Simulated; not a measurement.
CH5AsOS, SMILES `O[AsH]CS`. The species carries charge 0 and has multiplicity 1.

```xyz
9

O    -0.058    1.483   -1.342
As    0.151    1.178    0.417
C    -0.406   -0.714    0.399
S     0.898   -1.761   -0.278
H     0.809    1.484   -1.756
H    -1.239    1.714    0.766
H    -1.254   -0.812   -0.280
H    -0.711   -1.045    1.393
H     1.810   -1.526    0.680
```

(1) List the harmonic frequencies (cm⁻¹, unscaled) at PBE0-D4/def2-TZVP. (An estimate is asked.)

(2) Is this a minimum?

(3) Give the ideal-gas thermochemistry at 298.15 K and 1 bar (rigid rotor, harmonic oscillator; point group C1, symmetry number 1).

Results:

(1) The program gave: 68, 162, 180, 221, 269, 559, 671, 676, 741, 791, 811, 930, 1066, 1133, 1180, 1412, 2169, 2699, 3079, 3152, 3883.

(2) Yes, all 21 modes are real.

(3) Zero-point energy 154.6 kJ/mol; H(298) − E = 174.5 kJ/mol; entropy 345.7 J/(mol·K), of which translation 170.5, rotation 113.1, vibration 62.0; G(298) − E = 71.5 kJ/mol. Modes under 100 cm⁻¹ are hindered rotations or soft bends, so the harmonic entropy is rough.

Wall times of runs on this molecule (9 atoms): PBE0-D4/def2-TZVP relaxation, 47 s; PBE0-D4/def2-TZVP vibrational analysis, 2.4 min. They ran on 4 threads (processor not recorded). The program was a development build.
